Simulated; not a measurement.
CH$_{5}$AlBClS, SMILES `[CH3][Al]([Cl])[BH]S`. Total charge 0; spin multiplicity 1.

Z-matrix (Å, degrees):
```
C
Al 1 1.948
H 1 1.096 2 110.4
H 1 1.092 2 111.7 3 119.1
H 1 1.094 2 112.3 3 -119.2
Cl 2 2.113 1 117.0 3 -98.4
B 2 2.118 1 123.5 3 79.5
S 7 1.765 2 120.6 1 -8.8
H 7 1.195 2 127.3 1 171.8
H 8 1.347 7 101.2 2 0.8
```

**Question.** What are the harmonic wavenumbers in cm⁻¹ at PBE0-D4/def2-TZVP (finite differences of forces, unscaled)? (Best estimate.)

**Answer.** The program gave: 13i, 30, 71, 151, 170, 203, 415, 449, 555, 621, 671, 686, 778, 805, 917, 1055, 1217, 1437, 1441, 2628, 2666, 3033, 3106, 3134.

Wall-clock time of a run on this molecule: PBE0-D4/def2-TZVP vibrational analysis, 4.2 min. It ran on 4 threads of Arm Neoverse N1. Shared host; development build.
